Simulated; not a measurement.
# Ligand exchange: C2H5FMg + C4H10O → C2H6MgO + C4H9F

Species: C2H5FMg `C[CH2][Mg][F]`, singlet; C4H10O (2-methyl-1-propanol) `CC(C)CO`, singlet; C2H6MgO `C[CH2][Mg][OH]`, singlet; C4H9F `CC(C)CF`, singlet. The partners trade F for OH: Mg–F and C–OH bonds give way to Mg–OH and C–F.

Shapes, held fixed at every level: PBE0-D4/def2-TZVP. Flexible molecules stand in one conformer, not always the lowest. Programs: an electronic-structure code. Electronic energies: no zero-point or thermal term.

| level | kind | ΔE (kJ/mol) | less CCSD(T)/def2-TZVPP | core time (sum over the molecules) |
| --- | --- | --- | --- | --- |
| PBE-D4/def2-TZVPP | GGA | +58.9 | +3.8 | 30 s |
| r2SCAN-D4/def2-TZVPP | meta-GGA | +53.3 | -1.8 | 47 s |
| wB97M-V/def2-TZVPP | range-separated hybrid | +53.8 | -1.3 | 1.8 min |
| wB97X-V/def2-TZVPP | range-separated hybrid | +54.1 | -1.0 | 81 s |
| B2PLYP/def2-TZVPP | double hybrid | +53.9 | -1.2 | 60 s |
| MP2/def2-TZVPP | perturbation theory | +57.3 | +2.2 | – |
| CCSD(T)/def2-TZVPP | coupled cluster or CI | +55.1 | 0.0 | 27 min |

The highest level, CCSD(T)/def2-TZVPP, gives ΔE = +55.1 kJ/mol; the levels span +53.3 to +58.9. The column of differences is taken from that level and isn't an error. No measured value is set beside it here. Outer-core shells of Mg are correlated in most correlated rows, in sets that cover them unevenly. Core time is wall time times threads, on shared x86 and Arm servers, and rough.

Run times: 27 timed runs behind this (inputs of 9 to 15 atoms) took 1.6 s to 6.7 min of wall time each (median 6.5 s), on 2 to 4 threads of Arm Neoverse V1 or Intel Xeon Platinum 8488C (where recorded). Of these: PBE-D4/def2-TZVPP single point (4 runs), 1.6 to 3 s each; CCSD(T)/def2-TZVPP single point (4 runs), 74 s to 6.7 min each. The times give a sense of scale, and aren't a controlled comparison. Some hosts were shared with other jobs. The program was a development build.
